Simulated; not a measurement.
Reaction (formal exchange of groups at the Sn–Si bond): `[CH3][SnH2][SiH3]` + `CO/C=C/F` → `[CH3][SnH2]/[CH]=C\F` + `CO[SiH3]`

Calculated with an electronic-structure code (gas phase, PBE0-D4/def2-TZVP geometries, no zero-point term in ΔE). CBS: MP2 limit from def2 TZ/QZ plus the TZ coupled-cluster correction, frozen cores. Double bonds are as drawn, so ΔE can hold a change between cis and trans. DFT in def2-TZVPP. def2 core potentials past Kr. For Sn outer-core shells are correlated without core-valence functions, which leaves a few kJ/mol of doubt a bond. One conformer a species, not always the lowest.

CCSD(T)/CBS gives -1.30 eV.

(1) Another level gave -0.93 eV. Which?
A. CCSD(T)/def2-TZVPP
B. r2SCAN-D4/def2-TZVPP
C. PBE/def2-TZVPP
D. PBE0/def2-TZVPP

Largest T1 diagnostic among the species: 0.012.

## Answers

(1) C. PBE -0.93, PBE0 -1.02, r2SCAN-D4 -1.13, CCSD(T)/def2-TZVPP -1.30 eV.

From PBE to PBE0 (25 % exact exchange), in def2-TZVPP and without D4, ΔE moves by −0.08 eV.

CCSD(T)/CBS has its own doubt, a few kJ/mol and more with outer-core shells, so smaller differences from it don't rank the levels.

Wall-clock times of runs on species here (9 to 12 atoms): PBE0-D4/def2-TZVPP single point (4 runs), 1.6 to 9 s each; CCSD(T)/def2-TZVPP single point (4 runs), 40 s to 9.9 min each. They ran on 2 to 4 threads of AMD EPYC or Arm Neoverse V2 (where recorded). Some hosts were shared, and the program was a development build.
